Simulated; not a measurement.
`S=C[SiH2]Br` + `BO` → `BO[SiH2]Br` + `C=S`  (ligand exchange at the Si–C bond)

Computed with an electronic-structure code on PBE0-D4/def2-TZVP structures; ΔE is electronic, products minus reactants. CCSD(T)/CBS is the MP2 limit (def2-TZVPP, def2-QZVPP) plus CCSD(T) − MP2 in def2-TZVPP, frozen cores. This one scheme is used for every species. Functionals use def2-TZVPP. B3LYP here is the variant with VWN-RPA as its local correlation; programs differ in this. For Br outer-core shells are correlated without core-valence functions, which leaves a few kJ/mol of doubt a bond. Scalar relativity is left out up to krypton. One conformer a species, not always the lowest.

Problem. Is it downhill or uphill in electronic energy at CCSD(T)/CBS, and by how much? (An estimate is asked.)

Solution. The program gave: Downhill: ΔE = -20.8 kcal/mol.

Problem. What do these levels give: PBE-D4, revPBE-D4, BLYP-D4, B3LYP-D4, ωB97M-V, B2PLYP, r2SCANh, CAM-B3LYP, LC-ωPBE, RPA@PBE/def2-TZVPP, CCSD(T)/def2-TZVPP, HF/CBS(def2)? (Best estimate.)

Solution. The calculation gave: PBE-D4 -16.7, revPBE-D4 -16.6, BLYP-D4 -19.4, B3LYP-D4 -20.7, ωB97M-V -20.8, B2PLYP -21.4, r2SCANh -20.4, CAM-B3LYP -22.4, LC-ωPBE -20.3, RPA@PBE/def2-TZVPP -21.0, CCSD(T)/def2-TZVPP -20.9, HF/CBS(def2) -27.0 kcal/mol.

Problem. What do rigid-rotor, harmonic-oscillator terms from PBE0-D4/def2-TZVP frequencies (298.15 K, 1 bar) make of the CCSD(T)/CBS value? (An estimate is asked.)

Solution. Computed: ΔZPE = -0.4 kcal/mol, ΔH = -21.2 kcal/mol, ΔS = -9 J/(mol·K), ΔG = -20.6 kcal/mol. Modes under 50 cm⁻¹ make the entropy rough.

Largest T1 diagnostic among the species: 0.016.

Leaving LDA and LC-ωPBE aside and taking each functional with its dispersion term where it has one, the values, not all of them listed here, spread over 6.3 kcal/mol, from BHLYP-D4 to revPBE-D4. From PBE to PBE0 (25 % exact exchange), in def2-TZVPP and without D4, ΔE moves by −1.8 kcal/mol.

Wall-clock times of runs on species here (4 to 8 atoms): revPBE-D4/def2-TZVPP single point (4 runs), 0.55 to 3.4 s each; PBE0-D4/def2-TZVPP single point (4 runs), 0.6 to 5.5 s each; LC-wPBE/def2-TZVPP single point (3 runs), 0.75 to 4.5 s each; wB97M-V/def2-TZVPP single point (4 runs), 2.6 to 20 s each; MP2/def2-QZVPP single point (2 runs), 15 to 38 s each; PBE0-D4/def2-TZVP vibrational analysis (4 runs), 12 s to 3 min each. They ran on 2 to 4 threads of Arm Neoverse V1 or Arm Neoverse V2 (where recorded). Some hosts were shared, and the program was a development build.
